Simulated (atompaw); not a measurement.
# PBE PAW (atompaw) dataset for bromine, scalar-relativistic all-electron reference.

| Property | Result |
| --- | --- |
| Element | bromine (Br) |
| Generator | atompaw 4.2.0.5 |
| Type | PAW |
| Functional | PBE |
| Relativity | scalar-relativistic |
| Frozen core | [Ar] 3d10 |
| Valence charge | 7 |
| Reference configuration | 4s2 4p5 |
| Partial waves | 4s (bound): rc 1.40 bohr; 4s channel at -0.2 Ry: rc 1.55 bohr; 4p (bound): rc 1.55 bohr; 4p channel at 4.05 Ry: rc 1.55 bohr; 4d channel at -0.1 Ry: rc 1.40 bohr; 4d channel at 0.3 Ry: rc 1.55 bohr |
| Local potential | troulliermartins scheme with l = 3 at 0 Ry, radius 1.40 bohr |
| Core correction | smooth core density matched at 1.15 bohr |
| Augmentation charge | sinc compensation charge, radius 1.15 bohr; PAW radius 1.55 bohr; waves and projectors: custom rrkj gramschmidtortho |

All-electron outer shells of the reference configuration (PBE, scalar-relativistic, ld1.x):

```json
{"shell": "3p", "level (eV)": "-173.49", "outermost node (bohr)": "0.21", "outermost maximum (bohr)": "0.48"}
{"shell": "3d", "level (eV)": "-66.72", "outermost node (bohr)": "–", "outermost maximum (bohr)": "0.43"}
{"shell": "4s", "level (eV)": "-20.13", "outermost node (bohr)": "0.67", "outermost maximum (bohr)": "1.41"}
{"shell": "4p", "level (eV)": "-7.86", "outermost node (bohr)": "0.70", "outermost maximum (bohr)": "1.66"}
```

Calculated quality:

- Cutoffs needed: 12 Ry and 40 Ry (the cutoffs (Ry, on a coarse ladder) from which the occupation-weighted sum of valence levels, in a spherical-Bessel basis at the reference potential, stays within 10 and 1 mRy of its value at 400 Ry)
- Ghost test: ghost states, extra bound levels that the all-electron valence spectrum of the same l lacks: s at -723.7 eV, d at -7.1 eV; a true bound ghost makes a file unfit for plane-wave use (spherical-Bessel basis up to 400 Ry, 20 bohr box)
- Lowest eigenvalue of the overlap operator: 0.01 (s channel)
- Overlap eigenvalues printed by atompaw (projector basis): 0.0638, 0.0849, 2.05, 4.78, 22, 126
- Share of each valence orbital outside the PAW sphere: 4s 53 %, 4p 72 %

Generation and tests took about 4.2 s on one core of a shared server CPU.
